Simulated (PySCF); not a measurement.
HNP (SMILES N#[PH+]), charge +1, singlet, geometry from GFN2-xTB; MP2/6-311G** in PySCF.

A correct input:

PySCF was given this input:
```python
from pyscf import gto, scf, mp

mol = gto.M(
    atom='''
N    -0.000000   -0.000000   -1.070589
P     0.000000    0.000000    0.380437
H     0.000000    0.000000    1.787577
''',
    basis='6-311g**',
    charge=1,
    spin=0,
    verbose=4,
)

mf = scf.RHF(mol)
mf.kernel()

pt = mp.MP2(mf)
pt.kernel()
print('E(MP2) = %.10f' % pt.e_tot)
```

It converges to -395.77084 Eh.

Edit:
```diff
     atom='''
-N    -0.000000   -0.000000   -1.070589
-P     0.000000    0.000000    0.380437
-H     0.000000    0.000000    1.787577
+N    -0.00000000   -0.00000000   -1.07058933
+P     0.00000000    0.00000000    0.38043653
 ''',
```

Task: What does the program do after this edit?

Result: The line of atom 3 (H) was lost. The program stops before any SCF cycle: `RuntimeError: Electron number 21 and spin 0 are not consistent`.

Edit:
```diff
     spin=0,
+    unit='Bohr',
 )
```

Task: Predict the outcome of the edited job.

Result: unit='Bohr' was typed over coordinates in ångström. The run ends without an error, but with the wrong result: -391.79611 Eh against -395.77084 Eh for the correct input (3.97 Eh). Signs: nuclear repulsion 85.47 Eh in place of 45.23 Eh; MP2 correlation energy -0.3883 Eh in place of -0.4618 Eh.

Edit:
```diff
     atom='''
-N    -0.000000   -0.000000   -1.070589
-P     0.000000    0.000000    0.380437
-H     0.000000    0.000000    1.787577
+N    -0.00000000   -0.00000000   -1.07058933
+P     0.00000000    0.00000000    0.38043653
+H     0.00000000    0.00000000    1.78757733
+H     0.00000000    0.00000000    1.78757733
 ''',
```

Task: Predict the outcome of the edited job.

Result: The line of atom 3 was pasted twice. The program stops before any SCF cycle: `RuntimeError: Electron number 23 and spin 0 are not consistent`.

Edit:
```diff
 ''',
-    basis='6-311g**',
+    basis='6-311g***',
     charge=1,
```

Task: What does the program do after this edit?

Result: The basis name is misspelt as 6-311g***. The program stops before any SCF cycle: `KeyError: '6311g***'`.
